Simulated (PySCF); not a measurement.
An unknown is described by computed data only.

Formula: C3H8N2Si.

* 1H NMR: chemical shifts (computed TMS as zero) by class: 5.15 (2 H), 3.72 (2 H), 1.72 (1 H), 0.43 (1 H), 0.08 (2 H) ppm [GIAO PBE0/pcSseg-1]
* 13C NMR: chemical shifts (computed TMS as zero) by class: 89.6 (1 C), 77.4 (1 C), 33.6 (1 C) ppm [GIAO PBE0/pcSseg-1]
* Dipole: 0.88 D [wB97X-D/def2-SVPD]
* Triplet: lowest triplet excitation (Tamm–Dancoff): 5.57 eV [TDA wB97X-D/def2-SVPD]
* NMR, other nuclei: isotropic shieldings of nuclei other than C and H, by class: 230 (1 N), 257 (1 N), 380 (1 Si) ppm [GIAO PBE0/pcSseg-1]
* Rotational structure: rotational constants A, B, C: 7.263, 1.349, 1.269 GHz [GFN2-xTB]

Electronic properties: PySCF, gas phase, density fitting. Levels stand in brackets. One conformer (not necessarily the lowest) at the GFN2-xTB geometry, without solvent, vibrations or thermal averaging. NMR classes are plain means over equivalent atoms (diastereotopic ones count apart unless rotation or inversion swaps them), as if these changed places fast.

Task: Give a SMILES that accounts for the data.

Result: Numbering: `[CH:1]#[C:2][CH2:3][NH:4][SiH2:5][NH2:6]`. Its formula, C3H8N2Si, gives 2 degrees of unsaturation: 0 rings and 2 π bonds in the structure found. 3 carbons fall into 3 classes; from least to most shielded: alkyne carbon [C2] (89.6 ppm), terminal alkyne carbon [C1] (77.4 ppm), sp3 carbon bound to nitrogen [C3] (33.6 ppm). Hydrogen classes from least to most shielded: 2 H on an SiH2 silicon, Si5 (5.15 ppm), 2 H on an sp3 carbon bound to nitrogen, C3 (3.72 ppm), 1 H on a terminal alkyne carbon, C1 (1.72 ppm), 1 H on a silicon-bound nitrogen, N4 (0.43 ppm), 2 H on a silicon-bound nitrogen, N6 (0.08 ppm). The other shieldings belong to: 230 ppm, silicon-bound nitrogen [N4]; 257 ppm, silicon-bound nitrogen [N6]; 380 ppm, SiH2 silicon [Si5]. The optimised geometry has point group C1 and is an asymmetric top. Structure: `C#CCN[SiH2]N`. Computed isomers that give other values at the same levels: `[H]/N=C\[SiH2]/C=N/C` (13C chemical shifts (computed TMS as zero) by class: 190.0 (1 C), 174.6 (1 C), 58.3 (1 C) ppm); `CN[Si@@H]1CC=N1` (13C chemical shifts (computed TMS as zero) by class: 202.3 (1 C), 39.2 (1 C), 30.6 (1 C) ppm); `[SiH3]N1CCC=N1` (13C chemical shifts (computed TMS as zero) by class: 135.9 (1 C), 47.5 (1 C), 37.0 (1 C) ppm). The assignments are read from this structure; whether some other isomer fits the data as well wasn't checked.

Shape of the structure used: `[CH:1]#[C:2][CH2:3][NH:4][SiH2:5][NH2:6]`: C2–C3–N4–Si5 82°, C3–N4–Si5–N6 180°, H–N6–Si5–N4 -48°, H–N6–Si5–N4 178°.

Wall time of the runs with 14 atoms in the input: PBE0/pcSseg-1 NMR shielding (4 runs), 14 to 30 s each; TDDFT wB97X-D/def2-SVPD, 53 s. They ran on one thread of various Arm Neoverse processors (where recorded). Each time covers all that its run computed. Some hosts were shared, so the times are rough.
